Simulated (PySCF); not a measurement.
[PySCF: PBE0/pcSseg-1 with gauge-including orbitals; geometry from GFN2-xTB; non-relativistic Hamiltonian; one conformer; gas phase; averaged over atoms made equivalent by symmetry, fast rotation or ring inversion]

δ = σ(ref) − σ, references computed at the same level: TMS for 1H (σref 31.72) and 13C (σref 186.93). Acid and N–H amide carbonyl carbons lie up to 10 ppm further downfield in solution (hydrogen bonding). Shifts are as computed. Against solution values, carbons near 30 ppm lie about +3 ppm off and those near 130 ppm about +5 ppm. Of 1309 compounds with measured shifts, 239 miss one by over three times the rms of a fit or turn the order of signals round; such compounds aren't used in these exercises. OH and NH positions are gas-phase values without hydrogen bonding to other molecules.

Problem. Order these molecules by the shift of their most shielded carbon-bound hydrogen, lowest δ first.
A. C=CC#CC(=O)[C@@H]([SiH3])OC
B. N#Cc1pcccp1
C. Cc1cc(O)cc(O[SiH3])c1
D. CCC1=C(CC=O)[SiH2][SiH2]1
E. C=CO/C=C/C(=C)[SiH2][SiH3]

Solution. D (1.18 ppm, hydrogen on a methyl carbon), C (2.40 ppm, hydrogen on a methyl carbon on an aromatic ring), A (3.65 ppm, hydrogen on a methyl carbon bonded to O), E (4.51 ppm, hydrogen on a β carbon of an enol-ether or enamine type C=C), B (8.38 ppm, hydrogen on an aromatic CH).

Problem. How many 13C and 1H signals does each give (equivalence by symmetry and fast rotation, but not about amide C–N or C=N bonds)? `O=C(O)C1([C@H]2C=C[SiH2]2)CC1`, `N#Cc1pcccp1`, `Cc1cc(O)cc(O[SiH3])c1`, `C=CC#CC(=O)[C@@H]([SiH3])OC`, `C=CO/C=C/C(=C)[SiH2][SiH3]`, `CCC1=C(CC=O)[SiH2][SiH2]1`

Solution. O=C(O)C1([C@H]2C=C[SiH2]2)CC1: 7 C, 10 H; N#Cc1pcccp1: 4 C, 2 H; Cc1cc(O)cc(O[SiH3])c1: 7 C, 6 H; C=CC#CC(=O)[C@@H]([SiH3])OC: 7 C, 6 H; C=CO/C=C/C(=C)[SiH2][SiH3]: 6 C, 9 H; CCC1=C(CC=O)[SiH2][SiH2]1: 6 C, 6 H.

Run times: 6 timed runs behind this (PBE0/pcSseg-1 NMR shielding; inputs of 11 to 21 atoms) took 46 s to 1.9 min of wall time each (median 88 s), on one thread of various Arm Neoverse processors (where recorded). Some hosts were shared with other jobs, which can slow a run.
